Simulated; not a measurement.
`CB[SiH](C)Cl` + H₂ → `B[SiH](C)Cl` + CH₄ at 298.15 K and 1 bar (hydrogenolysis of a B–C bond).

Isolated molecules relaxed with PBE0-D4/def2-TZVP; ΔE leaves out vibrations. CBS: MP2 limit from def2 TZ/QZ plus the TZ coupled-cluster correction, frozen cores. This one scheme is used for every species. Each species was taken in one conformer, which may not be the lowest.

```tsv
species	CCSD(T)/CBS energy (Eh)	H − E (kJ/mol)	S (J/(mol·K))
`CB[SiH](C)Cl`	-854.62010	276.4	380.9
H₂	-1.17544	35.1	130.4
`B[SiH](C)Cl`	-815.33808	197.2	342.4
CH₄	-40.46206	127.4	186.2
```

H − E and S are ideal-gas, rigid-rotor, harmonic terms from PBE0-D4/def2-TZVP, for one conformer and one mirror image of each species. For small species the MP2-based limit differs from directly extrapolated CCSD(T) by up to some mEh (0.8 for H₂); such offsets cancel only in part. 1 Eh = 2625.50 kJ/mol, R = 8.31446 J/(mol·K).

Problem. By hand: ΔE, ΔH, ΔS and ΔG.

Solution. ΔE = (-815.33808) + (-40.46206) − (-854.62010) − (-1.17544) = -0.00460 Eh = -12.1 kJ/mol. Δ(H − E) = 197.2 + 127.4 − 276.4 − 35.1 = 13.1, so ΔH = 1.0 kJ/mol. ΔS = 342.4 + 186.2 − 380.9 − 130.4 = 17.3 J/(mol·K). ΔG = 1.0 − 298.15 × (17.3)/1000 = -4.2 kJ/mol.

Problem. By hand: the equilibrium constant, and the temperature at which ΔG would vanish if ΔH and ΔS stayed fixed.

Solution. log₁₀ K = −ΔG/(RT ln 10) = 0.7. ΔG = 0 at ΔH/ΔS = 58 K, though so small a ΔH makes that figure unsure.

TΔS isn't small against ΔH here. The sign of ΔG lies within the doubt. A doubt of 5 kJ/mol in ΔE shifts log₁₀ K by 0.9 here. Other conformers and mirror images would add mixing entropy, several J/(mol·K) or more a flexible species. Modes under 60 cm⁻¹, often nearly free rotors, make the harmonic entropy too high. These are equilibria of isolated gas molecules and say nothing of rates. Largest T1 diagnostic: 0.010 (customary marks: 0.02 for closed shells, 0.045 for open ones).

Wall times of runs on species here (2 to 13 atoms): PBE0-D4/def2-TZVP relaxation (4 runs), 0.15 to 86 s each; PBE0-D4/def2-TZVP vibrational analysis (4 runs), 0.15 s to 2.7 min each. They ran on 2 to 4 threads of AMD EPYC 9R45 or Arm Neoverse V2 (where recorded). Some hosts were shared, so the times are rough. The program was a development build.
